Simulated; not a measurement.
Results of a calculation; reference values are marked as such.
Problem. All-electron atom: the darmstadtium ion Ds5+ in [Rn] 5f14 6d5. Code: a radial shooting solver on a logarithmic mesh with Libxc functionals. Model: scalar-relativistic Kohn-Sham, r2SCAN, spin-polarised, spherical densities, finite nucleus; open shells are filled with parallel spins first (spin-orbit coupling, left out, can overturn this in heavy ions); meta-GGA in the generalised Kohn-Sham scheme; Fermi nuclear charge, rms radius 6.05 fm (estimated from 0.836 A^(1/3) + 0.57 fm). Some entries of the table are withheld. Estimate them.

orbital,occ.,eigenvalue (Ry),<r> (bohr)
1s down,1,-13462.31,0.01016
1s up,1,-13462.31,0.01016
2s up,1,-2722.570,0.04261
2s down,1,-2722.547,0.04261
2p up,3,-2073.196,0.04255
2p down,3,-2073.175,0.04255
3s up,1,-730.2837,0.1110
3s down,1,-730.2803,0.1110
3p up,3,-556.1697,0.1201
3p down,3,-556.1657,0.1201
3d up,5,-445.9603,0.1108
3d down,5,-445.9467,0.1108
4s up,1,-209.9288,0.2370
4s down,1,-209.9141,0.2370
4p up,3,-153.4388,0.2643
4p down,3,-153.4295,0.2643
4d up,5,-111.2950,0.2731
4d down,5,-111.2812,0.2731
4f up,7,-71.62086,0.2601
4f down,7,-71.60574,0.2601
5s up,1,-56.49735,0.4714
5s down,1,-56.45024,0.4715
5p up,3,-37.95285,0.5424
5p down,3,-37.91561,0.5427
5d up,5,-22.72745,0.6137
5d down,5,-22.69715,0.6136
6s up,1,-13.37864,0.9780
6s down,1,-13.24906,0.9680
5f up,7,-8.72144,0.7505
5f down,7,-8.65963,0.7444
6p up,3,(1),1.210
6p down,3,(2),1.191
6d up,5,-4.65880,1.587
6d down,0,-4.24425,1.581

Solution. 
(1) 6p up eigenvalue (Ry): -8.51479
(2) 6p down eigenvalue (Ry): -8.22765

Time and hardware: the run behind this needed 0.29 s of wall time on one thread (processor not recorded).
